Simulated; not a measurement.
Molecular dynamics of C5H15Al

input.yaml

```yaml
crystal:
  periodic: [false, false, false]
  atoms:
    - { symbol: Al, position_ang: [0.106254, -0.481677, -0.050775] }
    - { symbol: C, position_ang: [-0.140712, -0.379631, 2.104354] }
    - { symbol: H, position_ang: [-1.179006, -0.337848, 2.472858] }
    - { symbol: H, position_ang: [0.477601, -0.935864, 2.830404] }
    - { symbol: H, position_ang: [0.25175, 0.658034, 2.119764] }
    - { symbol: C, position_ang: [2.031343, -0.322713, -0.503252] }
    - { symbol: H, position_ang: [2.599418, -1.036993, 0.123764] }
    - { symbol: H, position_ang: [2.193643, -0.655507, -1.54655] }
    - { symbol: C, position_ang: [2.601869, 1.100123, -0.322983] }
    - { symbol: H, position_ang: [3.678751, 1.153263, -0.571474] }
    - { symbol: H, position_ang: [2.088098, 1.834749, -0.969493] }
    - { symbol: H, position_ang: [2.497802, 1.457916, 0.718049] }
    - { symbol: C, position_ang: [-1.490831, 0.316513, -0.915422] }
    - { symbol: H, position_ang: [-2.39295, -0.082194, -0.412157] }
    - { symbol: H, position_ang: [-1.498653, 1.404915, -0.704834] }
    - { symbol: C, position_ang: [-1.593647, 0.086747, -2.437556] }
    - { symbol: H, position_ang: [-2.488096, 0.571404, -2.87268] }
    - { symbol: H, position_ang: [-0.71655, 0.490219, -2.975215] }
    - { symbol: H, position_ang: [-1.656307, -0.988099, -2.684623] }
    - { symbol: H, position_ang: [-0.243697, -2.188311, 0.320004] }
    - { symbol: H, position_ang: [-0.232982, -1.581948, 1.19072] }
basis:
  gaussian: { orbitals: "6-31G*" }
hamiltonian:
  xc: pbe
md:
  timestep: 0.5
  n_steps: 200
  ensemble: nve
  temperature: 100.0
  initial_velocities: maxwell_boltzmann
  seed: 2161
```

Command:

```bash
$ dft run input.yaml --threads 4 --pin off --max-ram 5120MiB --backend cpu --events-out ev --progress --plain --runs-dir out
```

It starts at the highest image of a converged band, a first-order saddle point between two minima.

Output, in part (one step line in 4, the closing report, with atoms numbered from 0):

```
md step     0: t =     0.00 fs  T =   100.0 K  F+E_penalty+E_count = -12012.86419819 eV  E_kin = 0.245594 eV  conserved = -12012.61860419 eV  (30 SCF iters)
md step     4: t =     2.00 fs  T =    74.7 K  F+E_penalty+E_count = -12012.80136030 eV  E_kin = 0.183441 eV  conserved = -12012.61791908 eV  (30 SCF iters)
md step     8: t =     4.00 fs  T =    49.2 K  F+E_penalty+E_count = -12012.73847916 eV  E_kin = 0.120721 eV  conserved = -12012.61775786 eV  (31 SCF iters)
md step    12: t =     6.00 fs  T =    44.7 K  F+E_penalty+E_count = -12012.72762389 eV  E_kin = 0.109769 eV  conserved = -12012.61785499 eV  (30 SCF iters)
md step    16: t =     8.00 fs  T =    59.6 K  F+E_penalty+E_count = -12012.76378407 eV  E_kin = 0.146379 eV  conserved = -12012.61740477 eV  (30 SCF iters)
md step    20: t =    10.00 fs  T =   123.9 K  F+E_penalty+E_count = -12012.92207722 eV  E_kin = 0.304236 eV  conserved = -12012.61784116 eV  (29 SCF iters)
md step    24: t =    12.00 fs  T =   206.0 K  F+E_penalty+E_count = -12013.12412985 eV  E_kin = 0.505842 eV  conserved = -12012.61828786 eV  (29 SCF iters)
md step    28: t =    14.00 fs  T =   253.3 K  F+E_penalty+E_count = -12013.24297965 eV  E_kin = 0.621986 eV  conserved = -12012.62099410 eV  (29 SCF iters)
md step    32: t =    16.00 fs  T =   172.1 K  F+E_penalty+E_count = -12013.03819638 eV  E_kin = 0.422727 eV  conserved = -12012.61546935 eV  (29 SCF iters)
md step    36: t =    18.00 fs  T =   317.4 K  F+E_penalty+E_count = -12013.40129547 eV  E_kin = 0.779403 eV  conserved = -12012.62189274 eV  (29 SCF iters)
md step    40: t =    20.00 fs  T =   363.0 K  F+E_penalty+E_count = -12013.51074323 eV  E_kin = 0.891477 eV  conserved = -12012.61926599 eV  (31 SCF iters)
md step    44: t =    22.00 fs  T =   321.4 K  F+E_penalty+E_count = -12013.40720265 eV  E_kin = 0.789304 eV  conserved = -12012.61789833 eV  (29 SCF iters)
md step    48: t =    24.00 fs  T =   350.0 K  F+E_penalty+E_count = -12013.47687253 eV  E_kin = 0.859621 eV  conserved = -12012.61725188 eV  (29 SCF iters)
md step    52: t =    26.00 fs  T =   474.7 K  F+E_penalty+E_count = -12013.78706317 eV  E_kin = 1.165769 eV  conserved = -12012.62129399 eV  (29 SCF iters)
md step    56: t =    28.00 fs  T =   408.0 K  F+E_penalty+E_count = -12013.62021635 eV  E_kin = 1.002124 eV  conserved = -12012.61809238 eV  (29 SCF iters)
md step    60: t =    30.00 fs  T =   442.2 K  F+E_penalty+E_count = -12013.70671188 eV  E_kin = 1.086019 eV  conserved = -12012.62069296 eV  (29 SCF iters)
md step    64: t =    32.00 fs  T =   475.9 K  F+E_penalty+E_count = -12013.78903051 eV  E_kin = 1.168871 eV  conserved = -12012.62015927 eV  (29 SCF iters)
md step    68: t =    34.00 fs  T =   378.9 K  F+E_penalty+E_count = -12013.54780795 eV  E_kin = 0.930555 eV  conserved = -12012.61725259 eV  (29 SCF iters)
md step    72: t =    36.00 fs  T =   413.6 K  F+E_penalty+E_count = -12013.63343186 eV  E_kin = 1.015747 eV  conserved = -12012.61768476 eV  (29 SCF iters)
md step    76: t =    38.00 fs  T =   506.0 K  F+E_penalty+E_count = -12013.86616090 eV  E_kin = 1.242664 eV  conserved = -12012.62349690 eV  (29 SCF iters)
md step    80: t =    40.00 fs  T =   364.5 K  F+E_penalty+E_count = -12013.50960112 eV  E_kin = 0.895307 eV  conserved = -12012.61429433 eV  (29 SCF iters)
md step    84: t =    42.00 fs  T =   478.4 K  F+E_penalty+E_count = -12013.79760384 eV  E_kin = 1.174995 eV  conserved = -12012.62260933 eV  (30 SCF iters)
md step    88: t =    44.00 fs  T =   445.2 K  F+E_penalty+E_count = -12013.71246505 eV  E_kin = 1.093427 eV  conserved = -12012.61903850 eV  (30 SCF iters)
md step    92: t =    46.00 fs  T =   371.7 K  F+E_penalty+E_count = -12013.52993550 eV  E_kin = 0.912818 eV  conserved = -12012.61711753 eV  (30 SCF iters)
md step    96: t =    48.00 fs  T =   439.1 K  F+E_penalty+E_count = -12013.69777042 eV  E_kin = 1.078479 eV  conserved = -12012.61929160 eV  (29 SCF iters)
md step   100: t =    50.00 fs  T =   440.1 K  F+E_penalty+E_count = -12013.70285892 eV  E_kin = 1.080938 eV  conserved = -12012.62192129 eV  (29 SCF iters)
md step   104: t =    52.00 fs  T =   369.1 K  F+E_penalty+E_count = -12013.52340273 eV  E_kin = 0.906378 eV  conserved = -12012.61702516 eV  (29 SCF iters)
md step   108: t =    54.00 fs  T =   465.2 K  F+E_penalty+E_count = -12013.76375449 eV  E_kin = 1.142401 eV  conserved = -12012.62135344 eV  (29 SCF iters)
md step   112: t =    56.00 fs  T =   387.9 K  F+E_penalty+E_count = -12013.57105939 eV  E_kin = 0.952585 eV  conserved = -12012.61847486 eV  (29 SCF iters)
md step   116: t =    58.00 fs  T =   346.0 K  F+E_penalty+E_count = -12013.46703102 eV  E_kin = 0.849803 eV  conserved = -12012.61722818 eV  (29 SCF iters)
md step   120: t =    60.00 fs  T =   419.2 K  F+E_penalty+E_count = -12013.65109153 eV  E_kin = 1.029467 eV  conserved = -12012.62162498 eV  (29 SCF iters)
md step   124: t =    62.00 fs  T =   334.1 K  F+E_penalty+E_count = -12013.43738615 eV  E_kin = 0.820470 eV  conserved = -12012.61691608 eV  (29 SCF iters)
md step   128: t =    64.00 fs  T =   387.6 K  F+E_penalty+E_count = -12013.57313181 eV  E_kin = 0.951844 eV  conserved = -12012.62128823 eV  (29 SCF iters)
md step   132: t =    66.00 fs  T =   405.4 K  F+E_penalty+E_count = -12013.61523034 eV  E_kin = 0.995517 eV  conserved = -12012.61971287 eV  (29 SCF iters)
md step   136: t =    68.00 fs  T =   343.5 K  F+E_penalty+E_count = -12013.46152673 eV  E_kin = 0.843627 eV  conserved = -12012.61789983 eV  (29 SCF iters)
md step   140: t =    70.00 fs  T =   372.9 K  F+E_penalty+E_count = -12013.53400693 eV  E_kin = 0.915797 eV  conserved = -12012.61821024 eV  (29 SCF iters)
md step   144: t =    72.00 fs  T =   430.8 K  F+E_penalty+E_count = -12013.67991088 eV  E_kin = 1.057982 eV  conserved = -12012.62192850 eV  (29 SCF iters)
md step   148: t =    74.00 fs  T =   376.3 K  F+E_penalty+E_count = -12013.54161870 eV  E_kin = 0.924278 eV  conserved = -12012.61734066 eV  (29 SCF iters)
md step   152: t =    76.00 fs  T =   441.1 K  F+E_penalty+E_count = -12013.70352770 eV  E_kin = 1.083254 eV  conserved = -12012.62027387 eV  (29 SCF iters)
md step   156: t =    78.00 fs  T =   432.9 K  F+E_penalty+E_count = -12013.68284645 eV  E_kin = 1.063283 eV  conserved = -12012.61956386 eV  (29 SCF iters)
md step   160: t =    80.00 fs  T =   400.7 K  F+E_penalty+E_count = -12013.60156007 eV  E_kin = 0.984109 eV  conserved = -12012.61745097 eV  (29 SCF iters)
md step   164: t =    82.00 fs  T =   472.0 K  F+E_penalty+E_count = -12013.77934412 eV  E_kin = 1.159094 eV  conserved = -12012.62025001 eV  (29 SCF iters)
md step   168: t =    84.00 fs  T =   462.5 K  F+E_penalty+E_count = -12013.75503276 eV  E_kin = 1.135922 eV  conserved = -12012.61911050 eV  (29 SCF iters)
md step   172: t =    86.00 fs  T =   455.1 K  F+E_penalty+E_count = -12013.73783580 eV  E_kin = 1.117803 eV  conserved = -12012.62003317 eV  (29 SCF iters)
md step   176: t =    88.00 fs  T =   476.2 K  F+E_penalty+E_count = -12013.78893089 eV  E_kin = 1.169573 eV  conserved = -12012.61935797 eV  (29 SCF iters)
md step   180: t =    90.00 fs  T =   465.4 K  F+E_penalty+E_count = -12013.76219964 eV  E_kin = 1.142921 eV  conserved = -12012.61927824 eV  (29 SCF iters)
md step   184: t =    92.00 fs  T =   449.0 K  F+E_penalty+E_count = -12013.72052284 eV  E_kin = 1.102649 eV  conserved = -12012.61787422 eV  (29 SCF iters)
md step   188: t =    94.00 fs  T =   496.7 K  F+E_penalty+E_count = -12013.84054991 eV  E_kin = 1.219776 eV  conserved = -12012.62077344 eV  (30 SCF iters)
md step   192: t =    96.00 fs  T =   469.8 K  F+E_penalty+E_count = -12013.77278957 eV  E_kin = 1.153715 eV  conserved = -12012.61907412 eV  (29 SCF iters)
md step   196: t =    98.00 fs  T =   456.8 K  F+E_penalty+E_count = -12013.74052983 eV  E_kin = 1.121977 eV  conserved = -12012.61855294 eV  (29 SCF iters)
md step   200: t =   100.00 fs  T =   485.2 K  F+E_penalty+E_count = -12013.81249744 eV  E_kin = 1.191681 eV  conserved = -12012.62081632 eV  (29 SCF iters)
Total energy: -12013.81254122 eV, -441.4994676351 hartree
Atom 0 at     0.204514    -0.769723    -0.824297 Å, force    -0.802143    -0.088556    -0.117784 eV/Å
Atom 1 at    -0.004463    -0.150174     3.698551 Å, force    -1.957396    -2.214544     1.331877 eV/Å
Atom 2 at    -0.711681     0.338512     3.026977 Å, force    -0.259402     0.392506     0.086403 eV/Å
Atom 3 at     0.696984     0.504492     4.148489 Å, force     0.885890     1.054850     0.429303 eV/Å
Atom 4 at     0.503835    -0.914369     3.116696 Å, force     0.422822    -0.377136    -0.180850 eV/Å
Atom 5 at     2.084360    -0.325577    -0.681169 Å, force     0.382647     0.155290     0.091832 eV/Å
Atom 6 at     2.720246    -1.090171    -0.200765 Å, force    -0.146980    -0.077556     0.145135 eV/Å
Atom 7 at     2.390420    -0.378816    -1.752448 Å, force     0.156555     0.187722     0.047248 eV/Å
Atom 8 at     2.317824     1.085404    -0.100714 Å, force     0.289922    -0.256505    -0.443697 eV/Å
Atom 9 at     3.402928     1.342710    -0.039848 Å, force    -0.423677     0.057868     0.144607 eV/Å
Atom 10 at     1.826384     1.791000    -0.781073 Å, force     0.058849     0.458934    -0.039942 eV/Å
Atom 11 at     1.824609     1.214365     0.877418 Å, force     0.271345    -0.001794     0.141364 eV/Å
Atom 12 at    -1.381406     0.442940    -1.073426 Å, force     0.255376    -0.254442    -0.234314 eV/Å
Atom 13 at    -2.198656     0.071415    -0.428173 Å, force    -0.061992     0.169116     0.065617 eV/Å
Atom 14 at    -1.248042     1.525944    -0.888855 Å, force     0.036199    -0.158082     0.123205 eV/Å
Atom 15 at    -1.780557     0.213554    -2.568420 Å, force     0.070964     0.486709     0.753323 eV/Å
Atom 16 at    -2.611600     0.874293    -2.860545 Å, force    -0.175297     0.031450    -0.069289 eV/Å
Atom 17 at    -0.937208     0.472777    -3.221525 Å, force     0.101126    -0.130969    -0.377129 eV/Å
Atom 18 at    -2.096587    -0.820849    -2.732676 Å, force     0.045583    -0.269096    -0.226125 eV/Å
Atom 19 at    -0.180171    -2.279895    -1.173804 Å, force    -0.062580    -0.310103     0.024357 eV/Å
Atom 20 at    -0.580161    -0.719525     4.571479 Å, force     0.912188     1.144339    -1.695142 eV/Å
Dipole moment:     0.051263     0.180829     0.070286 e Å
```

The run went to its last step. The conserved energy stayed within 0.24 meV per atom of its start (net change -0.11 meV per atom), so the integration is sound. The kinetic energy rose, since the run started high on the potential surface and went downhill. It ends in pieces (C4H11Al + CH4), so much of that is their flight and rotation, not heat. A run of 0.1 ps of so small a system gives no equilibrium averages. The orbitals stay closed-shell, which can raise the energy where a bond breaks towards radicals; this wasn't checked here.

Between its relaxed ends the band would form Al1–H20, C2–H21 and break Al1–C2, H20–H21. These pairs go: Al1–H20 1.78 → 1.60 Å, C2–H21 1.51 → 1.19 Å, Al1–C2 2.17 → 4.57 Å, H20–H21 1.06 → 5.97 Å. In the last frame they stand as after the step (other bonds may differ from the relaxed reactants and products). Also parted: Al1–H21 1.69 → 5.45 Å. It ends as C4H11Al + CH4. Pairs count as bonded within 1.25 times the sum of covalent radii (0.12 Å more for H–H).

Last frame:

```xyz
21
Properties=species:S:1:pos:R:3
Al 0.204 -0.770 -0.824
C -0.004 -0.150 3.699
H -0.712 0.339 3.027
H 0.697 0.504 4.149
H 0.504 -0.914 3.117
C 2.084 -0.326 -0.681
H 2.720 -1.090 -0.201
H 2.390 -0.379 -1.752
C 2.318 1.085 -0.101
H 3.403 1.343 -0.040
H 1.826 1.791 -0.781
H 1.825 1.214 0.877
C -1.381 0.443 -1.073
H -2.199 0.071 -0.428
H -1.248 1.526 -0.889
C -1.781 0.214 -2.568
H -2.612 0.874 -2.861
H -0.937 0.473 -3.221
H -2.097 -0.821 -2.733
H -0.180 -2.280 -1.174
H -0.580 -0.720 4.572
```

The run took 6.3 min on 4 threads of Arm Neoverse V2 (shared host), peak memory 0.2 GiB.
